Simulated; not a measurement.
Exchange energies: the exact (Fock) value of the Kohn-Sham orbitals and density-functional approximations, in hartree. Species: Ba2+ [Xe]; Si4+ [Ne]; Cl2+ [Ne] 3s2 3p3; Ar14+ [He] 2s2. All-electron calculation, non-relativistic Kohn-Sham, PBE, spin-polarised, spherical densities, point nucleus. Program: a radial shooting solver on a logarithmic mesh with Libxc functionals. Every spin shell is full or empty, so the densities are truly spherical. Functionals are evaluated on that one density, not self-consistently.

functional      Ba2+      Si4+      Cl2+     Ar14+
exact       -188.849  -19.1713  -26.8943  -14.1408
LDA          -180.05   -17.525   -24.775   -12.377
B88          -188.87   -19.154   -26.888   -14.127
PBEsol       -184.70   -18.447   -25.961   -13.416
revPBE       -188.27   -19.136   -26.855   -14.178
RPBE         -188.36   -19.164   -26.893   -14.222
OPTX         -191.35   -19.166   -26.913   -14.140
WC           -187.28   -18.820   -26.467   -13.730
B86b         -188.80   -19.162   -26.911   -14.134
G96          -189.51   -19.182   -26.915   -14.134
EV93         -188.12   -19.445   -27.207   -14.762
TPSS         -188.21   -19.213   -26.945   -14.220
revTPSS      -187.07   -19.094   -26.761   -14.188

Cost: 4 timed runs behind this needed 0.13 to 0.3 s of wall time each, on one thread (processor not recorded).
